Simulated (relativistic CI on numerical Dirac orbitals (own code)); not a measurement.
**Energy levels of Cn LXXI**

These numbers are calculated, not measured: Dirac-Coulomb-Breit CI, orbitals from a KLI potential per configuration, model QED, unscaled Slater integrals (own radial code, finite nucleus).

CI space (outside the closed core [Ar] 3d10): 4s²4p⁶4d⁶, 4s²4p⁶4d⁵4f, 4s²4p⁵4d⁷, 4s²4p⁴4d⁸, 4s4p⁶4d⁷, 4s4p⁶4d⁶4f, 4s²4p⁶4d⁵5s, 4p⁶4d⁸, 4s4p⁵4d⁸, 4s²4p⁶4d⁴5s², 4s²4p⁶4d⁵5d, 4s²4p⁴4d⁷5s, 4s²4p⁶4d⁵6s, 4s4p⁶4d⁶5s, 4s4p⁶4d⁵5s², 4p⁶4d⁷5s. Levels of other configurations are missing.

```
No.  Configuration  Term  J   E (Ry)   %  Lifetime (s)        jj configuration (%)
 41    4s²4p⁶4d⁵4f   ³D°  1  33.2078  30      1.81e-12            4d5/2 4f7/2 (93)
 42      4s²4p⁶4d⁶    ³P  1  33.9611  55      8.33e-09         4d3/2 4d5/2^5 (100)
 43      4s²4p⁶4d⁶    ¹G  4  34.6468  32      1.27e-08         4d3/2 4d5/2^5 (100)
 44      4s²4p⁵4d⁷   ⁵G°  6  34.7275  54      2.49e-11        4p3/2^3 4d5/2^3 (98)
 45      4s²4p⁶4d⁶    ¹D  2  34.9107  25      1.29e-08         4d3/2 4d5/2^5 (100)
 46      4s²4p⁶4d⁶    ³F  3  35.0461  35      1.32e-08         4d3/2 4d5/2^5 (100)
 47      4s²4p⁵4d⁷   ³P°  0  35.1299  59      2.34e-11        4p3/2^3 4d5/2^3 (98)
 48      4s²4p⁵4d⁷   ³G°  5  35.2494  40      1.77e-12        4p3/2^3 4d5/2^3 (86)
 49      4s²4p⁵4d⁷   ³D°  3  35.3154  45      2.91e-12        4p3/2^3 4d5/2^3 (90)
 50      4s²4p⁵4d⁷   ³P°  2  36.0828  31      2.39e-12        4p3/2^3 4d5/2^3 (88)
 51      4s²4p⁵4d⁷   ³F°  4  36.0851  46      2.52e-12        4p3/2^3 4d5/2^3 (86)
 52      4s²4p⁵4d⁷   ³F°  4  36.3560  37      2.01e-12        4p3/2^3 4d5/2^3 (79)
 53      4s²4p⁵4d⁷   ³P°  2  36.3993  28      1.73e-12        4p3/2^3 4d5/2^3 (84)
 54      4s²4p⁵4d⁷   ³D°  3  36.5612  26      1.15e-12        4p3/2^3 4d5/2^3 (64)
 55      4s²4p⁵4d⁷   ³P°  1  36.9360  19      1.36e-12        4p3/2^3 4d5/2^3 (59)
 56      4s²4p⁵4d⁷   ³D°  3  36.9949  45      2.93e-12        4p3/2^3 4d5/2^3 (87)
 57      4s²4p⁵4d⁷   ¹P°  1  37.7072  23      1.87e-12        4p3/2^3 4d5/2^3 (70)
 58    4s²4p⁶4d⁵4f   ³H°  4  37.7637  21      6.92e-11  4d3/2^3 4d5/2^2 4f5/2 (98)
 59    4s²4p⁶4d⁵4f   ³G°  3  37.8538  22      2.26e-11  4d3/2^3 4d5/2^2 4f5/2 (97)
 60    4s²4p⁶4d⁵4f   ⁷F°  2  37.9707  22      2.69e-11  4d3/2^3 4d5/2^2 4f5/2 (98)
 61    4s²4p⁶4d⁵4f   ³H°  5  38.1056  24      5.82e-11  4d3/2^3 4d5/2^2 4f5/2 (99)
 62    4s²4p⁶4d⁵4f   ³I°  6  38.1086  30      8.51e-11  4d3/2^3 4d5/2^2 4f5/2 (99)
 63    4s²4p⁶4d⁵4f   ³D°  1  38.1192  24      5.20e-12  4d3/2^3 4d5/2^2 4f5/2 (86)
 64    4s²4p⁶4d⁵4f   ⁵D°  0  38.1341  33      3.73e-11  4d3/2^3 4d5/2^2 4f5/2 (97)
 65    4s²4p⁶4d⁵4f   ³I°  5  38.2362  19      1.19e-10  4d3/2^3 4d5/2^2 4f5/2 (98)
 66    4s²4p⁶4d⁵4f   ⁵H°  3  38.2876  22      1.25e-11  4d3/2^3 4d5/2^2 4f5/2 (97)
 67    4s²4p⁶4d⁵4f   ³G°  4  38.3431  21      2.95e-11  4d3/2^3 4d5/2^2 4f5/2 (99)
 68    4s²4p⁶4d⁵4f   ⁵G°  2  38.3714  43      1.06e-10  4d3/2^3 4d5/2^2 4f5/2 (98)
 69    4s²4p⁶4d⁵4f   ³K°  7  38.3844  31      2.77e-10  4d3/2^3 4d5/2^2 4f5/2 (98)
 70    4s²4p⁶4d⁵4f   ³F°  3  38.5216  24      7.12e-11  4d3/2^3 4d5/2^2 4f5/2 (99)
 71    4s²4p⁶4d⁵4f   ³L°  8  38.6697  25      1.10e-03  4d3/2^3 4d5/2^2 4f5/2 (99)
 72    4s²4p⁶4d⁵4f   ³I°  6  38.7014  21      2.70e-10  4d3/2^3 4d5/2^2 4f5/2 (98)
 73    4s²4p⁶4d⁵4f   ³I°  5  38.7745  26      3.29e-11  4d3/2^3 4d5/2^2 4f5/2 (99)
 74    4s²4p⁶4d⁵4f   ³F°  2  38.7824  23      5.14e-11  4d3/2^3 4d5/2^2 4f5/2 (99)
 75    4s²4p⁶4d⁵4f   ³H°  4  38.8008  35      6.10e-11  4d3/2^3 4d5/2^2 4f5/2 (99)
 76    4s²4p⁶4d⁵4f   ³H°  6  38.8820  33      2.46e-09  4d3/2^3 4d5/2^2 4f5/2 (98)
 77    4s²4p⁶4d⁵4f   ³P°  0  38.9520  64      9.38e-10  4d3/2^3 4d5/2^2 4f5/2 (99)
 78    4s²4p⁶4d⁵4f   ³G°  4  38.9612  21      5.59e-11  4d3/2^3 4d5/2^2 4f5/2 (98)
 79    4s²4p⁶4d⁵4f   ³P°  1  39.0356  30      1.90e-11  4d3/2^3 4d5/2^2 4f5/2 (98)
 80    4s²4p⁶4d⁵4f   ³F°  2  39.1938  25      2.93e-11  4d3/2^3 4d5/2^2 4f5/2 (98)
 81    4s²4p⁶4d⁵4f   ³G°  3  39.3590  26      3.24e-11  4d3/2^3 4d5/2^2 4f5/2 (98)
 82    4s²4p⁶4d⁵4f   ³H°  4  39.4363  36      9.89e-11  4d3/2^3 4d5/2^2 4f5/2 (98)
 83    4s²4p⁶4d⁵4f   ⁵F°  1  39.5057  35      2.64e-11  4d3/2^3 4d5/2^2 4f5/2 (98)
 84    4s²4p⁶4d⁵4f   ³H°  5  39.5220  29      9.53e-11  4d3/2^3 4d5/2^2 4f5/2 (97)
 85    4s²4p⁶4d⁵4f   ³G°  3  39.5393  22      2.46e-11  4d3/2^3 4d5/2^2 4f5/2 (98)
```

Energies count from the lowest computed level; ° marks odd parity; lifetimes are radiative, by E1, M1, E2, M2 decay to levels of this space only. Filled j subshells are mostly left out of the jj labels.

The mean weight of the leading LS term, summed over parents, in these 45 levels is 31 %, and that of the leading jj configuration (from the same eigenvectors) 94 %, so jj coupling describes them better and the LS labels are nominal.

At this charge energies of transitions that change n are usually good to better than 1 %, and those within a shell (Δn = 0) to a few per cent.

LS names give the leading component of a level, which can be under half, so a name can repeat, a term be missing and a line seem to break the LS rules.

Run time: the calculation behind this needed 1.3 s (wall time) on one thread (processor not recorded).
